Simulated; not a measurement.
Ga(NMe3)H3 (C₃H₁₂GaN), relaxed as a singlet with RKS PBE-D4/def2-SVP, starting from the GFN2-xTB geometry. Force threshold 0.02 eV/Å.

Another isomer (singlet) lies 1.42 eV lower at PBE0-D4/def2-TZVP; other spin states weren't run for this one.

Start:

```xyz
17

C     0.023   -0.871   -1.239
C     1.460    0.158    0.371
C    -0.561   -0.904    1.078
Ga   -0.945    1.659   -0.217
N     0.076   -0.134    0.018
H     0.544   -1.831   -1.165
H     0.482   -0.268   -2.025
H    -1.021   -1.043   -1.507
H     1.906    0.771   -0.414
H     1.478    0.729    1.301
H     2.046   -0.759    0.495
H    -0.550   -0.319    2.000
H    -1.602   -1.092    0.807
H    -0.050   -1.858    1.247
H    -2.362    1.161   -0.536
H    -0.172    2.301   -1.378
H    -0.752    2.300    1.165
```

```
        step  energy (eV)  largest force component (eV/Å)  SCF passes
           1  -57149.7054                           0.873          18
           2  -57149.8665                           0.264          20
           3  -57149.8829                           0.185          20
           4  -57149.8855                           0.037          21
5 (rejected)  -57149.8854                           0.051          20
           6  -57149.8857                           0.005          21
```

Force components are those of the run's own axes.

End:

```csv
atom,x (Å),y (Å),z (Å)
C1,0.021,-0.882,-1.258
C2,1.481,0.163,0.375
C3,-0.571,-0.914,1.095
Ga4,-0.988,1.731,-0.225
N5,0.084,-0.147,0.019
H6,0.554,-1.857,-1.187
H7,0.483,-0.271,-2.057
H8,-1.037,-1.064,-1.526
H9,1.937,0.776,-0.426
H10,1.501,0.747,1.315
H11,2.077,-0.768,0.508
H12,-0.550,-0.325,2.032
H13,-1.627,-1.101,0.824
H14,-0.057,-1.888,1.264
H15,-2.427,1.137,-0.564
H16,-0.129,2.337,-1.423
H17,-0.752,2.326,1.235
```

By distances, no bond broke or formed. The bond that changes most is Ga4–N5, from 2.08 to 2.18 Å (atoms count from 1).

No frequencies were taken in this run, so the end may be a saddle point.

Run time 8 s (4 threads of Arm Neoverse V2 on a shared host).
